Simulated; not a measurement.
**Nudged elastic band run: AlBCl3H3O**

Input:

```yaml
crystal:
  periodic: [false, false, false]
  atoms:
    - { symbol: Al, position_ang: [0.188241, -1.563194, 0.367538] }
    - { symbol: Cl, position_ang: [2.400049, -1.286232, 0.588726] }
    - { symbol: H, position_ang: [-0.227871, -2.363779, -0.956353] }
    - { symbol: H, position_ang: [-0.656253, -1.516198, 1.713342] }
    - { symbol: B, position_ang: [-0.327849, 1.580183, -0.071376] }
    - { symbol: O, position_ang: [-0.251863, 0.263144, -0.536357] }
    - { symbol: Cl, position_ang: [-0.620458, 2.883063, -1.265267] }
    - { symbol: Cl, position_ang: [-0.157055, 1.890905, 1.659216] }
    - { symbol: H, position_ang: [-0.346842, 0.112208, -1.499469] }
magnetization:
  spin_polarized: true
basis:
  gaussian: { orbitals: "6-31G" }
hamiltonian:
  xc: b3lyp
neb:
  order_check: false
  images: 9
  f_tol: 0.03
  max_iterations: 59
  spring: 20.0
  final_atoms:
    - { symbol: Al, position_ang: [0.01907263, -1.61309883, 0.09371051] }
    - { symbol: Cl, position_ang: [1.82034862, -0.02788741, 0.52602118] }
    - { symbol: H, position_ang: [0.28036345, -2.36246673, -1.2808991] }
    - { symbol: H, position_ang: [-0.50903938, -2.20855249, 1.46651035] }
    - { symbol: B, position_ang: [0.25826225, 1.25237741, 0.01165452] }
    - { symbol: O, position_ang: [-0.72679349, 0.12981358, -0.22415243] }
    - { symbol: Cl, position_ang: [0.67227746, 2.15589399, -1.53845876] }
    - { symbol: Cl, position_ang: [-0.19430362, 2.29214924, 1.46095095] }
    - { symbol: H, position_ang: [-1.62008891, 0.38187124, -0.51533722] }
  initial_path:
    images:
      - { positions_ang: [[0.188241, -1.563194, 0.367538], [2.400049, -1.286232, 0.588726], [-0.227871, -2.363779, -0.956353], [-0.656253, -1.516198, 1.713342], [-0.327849, 1.580183, -0.071376], [-0.251863, 0.263144, -0.536357], [-0.620458, 2.883063, -1.265267], [-0.157055, 1.890905, 1.659216], [-0.346842, 0.112208, -1.499469]] }
      - { positions_ang: [[0.12190549, -1.52180025, 0.40749402], [2.31787139, -1.01643607, 0.49032251], [-0.2028125, -2.37968774, -0.86498539], [-0.62408638, -1.55015088, 1.77448555], [-0.21982086, 1.52437243, -0.06814819], [-0.35231152, 0.23647344, -0.61121611], [-0.39881372, 2.85894325, -1.18722779], [-0.22718033, 1.73072449, 1.63188934], [-0.41465256, 0.11766134, -1.57261393]] }
      - { positions_ang: [[0.05556997, -1.48040651, 0.44745004], [2.23569379, -0.74664014, 0.39191901], [-0.17775401, -2.39559649, -0.77361778], [-0.59191976, -1.58410375, 1.83562909], [-0.11179273, 1.46856185, -0.06492038], [-0.45276004, 0.20980288, -0.68607521], [-0.17716945, 2.8348235, -1.10918858], [-0.29730565, 1.57054398, 1.60456268], [-0.48246312, 0.12311468, -1.64575887]] }
      - { positions_ang: [[-0.01076554, -1.43901276, 0.48740606], [2.15351618, -0.47684422, 0.29351552], [-0.15269551, -2.41150523, -0.68225017], [-0.55975314, -1.61805663, 1.89677264], [-0.00376459, 1.41275128, -0.06169257], [-0.55320856, 0.18313231, -0.76093432], [0.04447483, 2.81070375, -1.03114937], [-0.36743098, 1.41036346, 1.57723602], [-0.55027368, 0.12856802, -1.7189038]] }
      - { positions_ang: [[-0.07710106, -1.39761901, 0.52736207], [2.07133857, -0.20704829, 0.19511202], [-0.12763701, -2.42741398, -0.59088256], [-0.52758652, -1.6520095, 1.95791619], [0.10426354, 1.35694071, -0.05846476], [-0.65365708, 0.15646175, -0.83579342], [0.26611911, 2.786584, -0.95311016], [-0.43755631, 1.25018295, 1.54990936], [-0.61808424, 0.13402137, -1.79204873]] }
      - { positions_ang: [[-0.14343657, -1.35622526, 0.56731809], [1.98916096, 0.06274764, 0.09670853], [-0.10257851, -2.44332272, -0.49951496], [-0.4954199, -1.68596238, 2.01905973], [0.21229168, 1.30113014, -0.05523695], [-0.7541056, 0.12979119, -0.91065253], [0.48776338, 2.76246426, -0.87507095], [-0.50768164, 1.09000244, 1.5225827], [-0.6858948, 0.13947471, -1.86519366]] }
      - { positions_ang: [[-0.11093473, -1.40759998, 0.47259658], [1.95539849, 0.04462063, 0.18257106], [-0.02599012, -2.42715152, -0.65579178], [-0.4981438, -1.7904804, 1.90854986], [0.22148579, 1.29137959, -0.04185866], [-0.74864318, 0.12979567, -0.77335251], [0.5246662, 2.6411502, -1.00774852], [-0.44500603, 1.3304318, 1.51025635], [-0.87273362, 0.18795401, -1.59522238]] }
      - { positions_ang: [[-0.07843289, -1.45897469, 0.37787506], [1.92163603, 0.02649362, 0.26843359], [0.05059827, -2.41098033, -0.81206861], [-0.50086769, -1.89499842, 1.79803998], [0.23067991, 1.28162905, -0.02848036], [-0.74318076, 0.12980015, -0.63605249], [0.56156901, 2.51983615, -1.14042608], [-0.38233043, 1.57086116, 1.49793], [-1.05957245, 0.23643332, -1.32525109]] }
      - { positions_ang: [[-0.04593105, -1.5103494, 0.28315355], [1.88787356, 0.00836661, 0.35429612], [0.12718667, -2.39480913, -0.96834544], [-0.50359159, -1.99951645, 1.68753011], [0.23987402, 1.2718785, -0.01510207], [-0.73771833, 0.12980463, -0.49875247], [0.59847183, 2.39852209, -1.27310364], [-0.31965483, 1.81129052, 1.48560365], [-1.24641127, 0.28491263, -1.0552798]] }
      - { positions_ang: [[-0.01342921, -1.56172412, 0.18843203], [1.85411109, -0.0097604, 0.44015865], [0.20377506, -2.37863793, -1.12462227], [-0.50631549, -2.10403447, 1.57702023], [0.24906814, 1.26212796, -0.00172377], [-0.73225591, 0.1298091, -0.36145245], [0.63537464, 2.27720804, -1.4057812], [-0.25697923, 2.05171988, 1.4732773], [-1.43325009, 0.33339193, -0.78530851]] }
      - { positions_ang: [[0.01907263, -1.61309883, 0.09371051], [1.82034862, -0.02788741, 0.52602118], [0.28036345, -2.36246673, -1.2808991], [-0.50903938, -2.20855249, 1.46651035], [0.25826225, 1.25237741, 0.01165452], [-0.72679349, 0.12981358, -0.22415243], [0.67227746, 2.15589399, -1.53845876], [-0.19430362, 2.29214924, 1.46095095], [-1.62008891, 0.38187124, -0.51533722]] }
```

Command:

```bash
$ dft run input.yaml --threads 2 --pin off --max-ram 3072MiB --backend cpu --events-out ev --progress --plain --runs-dir out
```

Output, in part (warnings, iteration lines, the closing report on the highest movable image, with atoms numbered from 0):

```
NEB end point (image 0): max|allowed force component| = 2.912e-2 eV/Å (the criterion of neb.relax_end_points is 1.000e-2)
NEB end point (image 10): max|allowed force component| = 1.298e-2 eV/Å (the criterion of neb.relax_end_points is 1.000e-2)
NEB iter   1: max|band force component| = 2.113e1 eV/Å  barrier→ = 2.9699 eV  barrier← = 2.8399 eV  Δτ_max = 0.1979 Å  (299 SCF iters)
NEB iter   2: max|band force component| = 3.111e0 eV/Å  barrier→ = 1.0599 eV  barrier← = 0.9298 eV  Δτ_max = 0.2000 Å  (285 SCF iters)
NEB iter   3: max|band force component| = 2.083e0 eV/Å  barrier→ = 0.6854 eV  barrier← = 0.5554 eV  Δτ_max = 0.1638 Å  (265 SCF iters)
NEB iter   4: max|band force component| = 8.142e-1 eV/Å  barrier→ = 0.5423 eV  barrier← = 0.4123 eV  Δτ_max = 0.0894 Å  (251 SCF iters)
NEB iter   5: max|band force component| = 5.686e-1 eV/Å  barrier→ = 0.4592 eV  barrier← = 0.3292 eV  CI = image 5  Δτ_max = 0.2000 Å  (251 SCF iters)
NEB iter   6: max|band force component| = 3.751e-1 eV/Å  barrier→ = 0.3184 eV  barrier← = 0.1884 eV  CI = image 5  Δτ_max = 0.1919 Å  (255 SCF iters)
NEB iter   7: max|band force component| = 5.737e-1 eV/Å  barrier→ = 0.2491 eV  barrier← = 0.1191 eV  CI = image 5  Δτ_max = 0.0951 Å  (250 SCF iters)
NEB iter   8: max|band force component| = 1.206e0 eV/Å  barrier→ = 0.2232 eV  barrier← = 0.0932 eV  CI = image 5  Δτ_max = 0.0477 Å  (235 SCF iters)
NEB iter   9: max|band force component| = 5.403e-1 eV/Å  barrier→ = 0.2231 eV  barrier← = 0.0931 eV  CI = image 5  Δτ_max = 0.0951 Å  (237 SCF iters)
NEB iter  10: max|band force component| = 3.119e-1 eV/Å  barrier→ = 0.2210 eV  barrier← = 0.0910 eV  CI = image 5  Δτ_max = 0.0964 Å  (243 SCF iters)
NEB iter  11: max|band force component| = 8.691e-1 eV/Å  barrier→ = 0.2143 eV  barrier← = 0.0843 eV  CI = image 5  Δτ_max = 0.0471 Å  (229 SCF iters)
NEB iter  12: max|band force component| = 8.849e-2 eV/Å  barrier→ = 0.2135 eV  barrier← = 0.0834 eV  CI = image 5  Δτ_max = 0.0569 Å  (228 SCF iters)
NEB iter  13: max|band force component| = 5.559e-2 eV/Å  barrier→ = 0.2132 eV  barrier← = 0.0832 eV  CI = image 5  Δτ_max = 0.0197 Å  (202 SCF iters)
NEB iter  14: max|band force component| = 5.196e-2 eV/Å  barrier→ = 0.2132 eV  barrier← = 0.0831 eV  CI = image 5  Δτ_max = 0.0177 Å  (201 SCF iters)
NEB iter  15: max|band force component| = 1.585e-2 eV/Å  barrier→ = 0.2131 eV  barrier← = 0.0831 eV  CI = image 5  Δτ_max = 0.0000 Å  (434 SCF iters)
Total energy: -46939.48353222 eV, -1724.9942030846 hartree
Atom 0 at     0.093986    -1.544873     0.289503 Å, force    -0.001438    -0.004251     0.000120 eV/Å
Atom 1 at     1.951693    -0.152543     0.554777 Å, force     0.000772     0.001468     0.002933 eV/Å
Atom 2 at     0.169605    -2.461053    -1.011744 Å, force     0.000239     0.000840     0.002422 eV/Å
Atom 3 at    -0.579697    -1.890002     1.683188 Å, force     0.001479     0.000890    -0.002870 eV/Å
Atom 4 at    -0.003098     1.343874    -0.010404 Å, force    -0.000502    -0.012352     0.007917 eV/Å
Atom 5 at    -0.681540     0.132723    -0.450853 Å, force    -0.001714     0.011081    -0.004075 eV/Å
Atom 6 at     0.557262     2.453882    -1.318661 Å, force    -0.002249     0.002979    -0.004780 eV/Å
Atom 7 at    -0.439191     1.978492     1.610808 Å, force     0.002335     0.000207    -0.002196 eV/Å
Atom 8 at    -1.068922     0.139600    -1.346613 Å, force     0.001078    -0.000862     0.000530 eV/Å
Dipole moment:    -0.681648    -0.228907    -0.496786 e Å
```

The run converged. Another band between the same ends (9 images) ends at a top of the same energy, where a vibrational analysis finds 1 clearly imaginary mode. Limits of this set-up: no polarisation functions.

Final band (atoms are numbered from 1 in the order of the input):

```tsv
image	path coordinate (Å)	energy (kJ/mol)	Cl2–B5 (Å)
0	0.00	0.0	4.01
1	0.44	0.9	3.80
2	0.87	3.6	3.58
3	1.31	8.1	3.32
4	1.75	14.6	3.00
5	2.18	20.6	2.53
6	2.46	17.4	2.23
7	2.74	14.7	2.12
8	3.02	13.4	2.10
9	3.30	12.8	2.09
10	3.57	12.5	2.08
```

The run took 5.9 min on 2 threads of Intel(R) Xeon(R) 6975P-C (Granite Rapids) (shared host), peak memory 0.34 GiB.
